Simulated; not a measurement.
Reactions of CH5NOSn (`C[O][Sn][NH2]`).

Calculated with an electronic-structure code (gas phase, PBE0-D4/def2-TZVP geometries, no zero-point term in ΔE). CCSD(T)/CBS is the MP2 limit (def2-TZVPP, def2-QZVPP) plus CCSD(T) − MP2 in def2-TZVPP, frozen cores. This one scheme is used for every species, atoms too. Functionals use def2-TZVPP. No spin–orbit coupling; open shells (•) take unrestricted orbitals. Spin–orbit coupling would lower the free atoms: a little for C, O; strongly for Sn. def2 core potentials past Kr. Bonds to Sn are less sure, by a few kJ/mol each and by 10 to 20 or more in all where they break to atoms, as the def2 sets lack core-valence functions. Each species was taken in one conformer, which may not be the lowest.

| reaction | CCSD/CBS(def2) (kJ/mol) | B2PLYP (kJ/mol) | PBE0-D4 (kJ/mol) | HF/CBS(def2) (kJ/mol) |
| --- | --- | --- | --- | --- |
| `C[O][Sn][NH2]` + `[SiH3]N[SiH3]` → `[NH2][Sn][N]([SiH3])[SiH3]` + CH₃OH | 8 | 17 | 6 | 23 |
| `C[O][Sn][NH2]` → C• + 5 H• + N• + O• + Sn• | 3077 | 3088 | 3100 | 2088 |
| `C[O][Sn][NH2]` + CH₄ → `C[O][Sn][CH3]` + NH₃ | 77 | 82 | 75 | 81 |
| `C[O][Sn][NH2]` + HCl → `[NH2][Sn][Cl]` + CH₃OH | -77 | -76 | -82 | -94 |
| `C[O][Sn][NH2]` + H₂S → `[NH2][Sn][SH]` + CH₃OH | -36 | -35 | -45 | -43 |
| `C[O][Sn][NH2]` → `[CH2]` (triplet) + `[NH2][Sn][OH]` | 368 | 374 | 380 | 239 |

Task: Give the CCSD(T)/CBS values in the same order. (Best estimate.)

Result: The calculation gave: 5, 3136, 77, -74, -35, 380 kJ/mol.

Largest T1 diagnostic: 0.017, for `C[O][Sn][NH2]`.

Wall times of runs on species here (2 to 13 atoms): PBE0-D4/def2-TZVPP single point (13 runs), 0.2 to 7.5 s each on 2 to 4 threads, plus one NVIDIA H100 GPU for one of the runs; PBE0-D4/def2-TZVP vibrational analysis (12 runs), 1.5 s to 2.9 min each on 2 to 4 threads, plus one NVIDIA H100 GPU for one of the runs. They ran on various AMD EPYC and Arm Neoverse processors (where recorded). Some hosts and some GPUs were shared with other jobs. The program was a development build.
